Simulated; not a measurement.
Values are calculated unless marked as measured or tabulated.
Task: The mendelevium ion Md2+, 99 electrons, occupied as [Rn] 5f13. Level of theory: scalar-relativistic Kohn-Sham, PBEsol, spin-polarised, spherical densities, finite nucleus; open shells are filled with parallel spins first (spin-orbit coupling, left out, can overturn this in heavy ions); Fermi nuclear charge, rms radius 5.89 fm (estimated from 0.836 A^(1/3) + 0.57 fm) (a radial shooting solver on a logarithmic mesh with Libxc functionals). Some entries of the table are withheld. Estimate them.

| orbital | occ. | eigenvalue (Ry) | <r^2> (bohr^2) | r(max) (bohr) |
|---|---|---|---|---|
| 1s down | 1 | -10743.97 | 0.0001989 | 0.006779 |
| 1s up | 1 | -10743.97 | 0.0001989 | 0.006779 |
| 2s up | 1 | -2085.586 | 0.002932 | 0.04155 |
| 2s down | 1 | -2085.586 | 0.002932 | 0.04155 |
| 2p up | 3 | -1669.073 | 0.002775 | 0.03660 |
| 2p down | 3 | -1669.073 | 0.002775 | 0.03660 |
| 3s up | 1 | -542.4644 | 0.01884 | 0.1185 |
| 3s down | 1 | -542.4537 | 0.01884 | 0.1185 |
| 3p up | 3 | -429.2447 | 0.02106 | 0.1237 |
| 3p down | 3 | -429.2333 | 0.02106 | 0.1237 |
| 3d up | 5 | -344.7722 | 0.01770 | 0.1016 |
| 3d down | 5 | -344.7630 | 0.01770 | 0.1016 |
| 4s up | 1 | -146.0243 | 0.08524 | 0.2627 |
| 4s down | 1 | -146.0171 | 0.08525 | 0.2627 |
| 4p up | 3 | -109.1851 | 0.1024 | 0.2855 |
| 4p down | 3 | -109.1788 | 0.1024 | 0.2855 |
| 4d up | 5 | -77.00397 | 0.1106 | 0.2879 |
| 4d down | 5 | -76.99698 | 0.1106 | 0.2879 |
| 4f up | 7 | -44.65892 | 0.1041 | 0.2457 |
| 4f down | 7 | -44.64834 | 0.1041 | 0.2457 |
| 5s up | 1 | -34.44870 | 0.3456 | 0.5331 |
| 5s down | 1 | -34.41708 | 0.3454 | 0.5330 |
| 5p up | 3 | -22.58531 | 0.4485 | 0.5982 |
| 5p down | 3 | -22.54589 | 0.4482 | 0.5980 |
| 5d up | 5 | -11.51589 | 0.6046 | 0.6661 |
| 5d down | 5 | -11.47129 | 0.6044 | 0.6659 |
| 6s up | 1 | -5.66377 | 1.687 | 1.118 |
| 6s down | 1 | -5.62641 | 1.692 | 1.118 |
| 6p up | 3 | (1) | 2.779 | 1.372 |
| 6p down | 3 | (2) | 2.795 | 1.374 |
| 5f up | 7 | -1.51657 | 1.424 | 0.8046 |
| 5f down | 6 | -1.47497 | 1.442 | 0.8046 |
| 7s up | 0 | -1.16097 | (3) | 2.818 |
| 7s down | 0 | -1.15557 | (4) | 2.827 |
| 6d up | 0 | -0.95296 | 7.943 | (5) |
| 6d down | 0 | -0.94378 | 8.051 | (6) |

Result: 
(1) 6p up eigenvalue (Ry): -2.97362
(2) 6p down eigenvalue (Ry): -2.94801
(3) 7s up <r^2> (bohr^2): 11.21
(4) 7s down <r^2> (bohr^2): 11.27
(5) 6d up r(max) (bohr): 2.072
(6) 6d down r(max) (bohr): 2.084

The calculation behind this took 0.4 s on one thread (processor not recorded).
